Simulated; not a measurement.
Reactions of dichlorosilane (DCS), Cl2H2Si.

Program: an electronic-structure code. Geometries: PBE0-D4/def2-TZVP. ΔE: electronic, gas phase. CBS: MP2 limit from def2 TZ/QZ plus the TZ coupled-cluster correction, frozen cores. This one scheme is used for every species. DFT in def2-TZVPP. No spin–orbit coupling; open shells (•) take unrestricted orbitals. Elements past krypton have def2 core potentials. For Ga, Ge, I outer-core shells are correlated without core-valence functions, which leaves a few kJ/mol of doubt a bond. Scalar relativity is left out up to krypton. One conformer a species, not always the lowest.

| reaction | CCSD(T)/CBS(def2) (kJ/mol) |
| --- | --- |
| `Cl[SiH2]Cl` + `[SiH3]N[SiH2]Cl` → `[SiH3]N([SiH2]Cl)[SiH2]Cl` + HCl | ? |
| `Cl[SiH2]Cl` + `F[SiH2]SS` → `SS[SiH2]Cl` + `F[SiH2]Cl` | -7 |
| `Cl[SiH2]Cl` + `C[Si@@H](O)O[Si@H](O)Cl` → `O[SiH](Cl)O[SiH2]Cl` + `C[SiH](O)Cl` | ? |
| `Cl[SiH2]Cl` + `C=CCN` → `C=CCN[SiH2]Cl` + HCl | ? |
| `Cl[SiH2]Cl` + `OB(O)OC[SiH3]` → `[SiH3]C[SiH](Cl)Cl` + `OB(O)O` | -148 |
| `Cl[SiH2]Cl` + `N=C([SiH3])CI` → `Cl[SiH2]CI` + `N=C([SiH3])Cl` | 96 |
| `Cl[SiH2]Cl` + `CC[NH][GeH3]` → `CC[N]([GeH3])[SiH2]Cl` + HCl | 16 |
| `Cl[SiH2]Cl` + `[OH][GaH][Si](F)(F)F` → `F[Si](F)(F)[SiH](Cl)Cl` + `[OH][GaH2]` | 27 |
| `Cl[SiH2]Cl` + `[CH3]`• → `Cl[SiH]Cl`• + CH₄ | -64 |
| `Cl[SiH2]Cl` + `F[Si](F)(F)F` → `F[SiH](Cl)Cl` + `F[SiH](F)F` | 1 |

Task: Fill in the missing values. (An estimate is asked.)

Result: The calculation gave: `Cl[SiH2]Cl` + `[SiH3]N[SiH2]Cl` → `[SiH3]N([SiH2]Cl)[SiH2]Cl` + HCl: +33.2 kJ/mol; `Cl[SiH2]Cl` + `C[Si@@H](O)O[Si@H](O)Cl` → `O[SiH](Cl)O[SiH2]Cl` + `C[SiH](O)Cl`: -0.1 kJ/mol; `Cl[SiH2]Cl` + `C=CCN` → `C=CCN[SiH2]Cl` + HCl: +21.6 kJ/mol.

Largest T1 diagnostic: 0.015, for `[OH][GaH2]`.

Wall-clock times of runs on species here (2 to 16 atoms): PBE0-D4/def2-TZVPP single point (29 runs), 0.2 to 17 s each on 2 to 4 threads, plus one NVIDIA H100 GPU for 7 of the runs; PBE0-D4/def2-TZVP vibrational analysis (21 runs), 1.5 s to 5.5 min each on 2 to 4 threads, plus one NVIDIA H100 GPU for 3 of the runs. They ran on various AMD EPYC, Arm Neoverse and Intel Xeon processors (where recorded). Some hosts and some GPUs were shared with other jobs. The program was a development build.
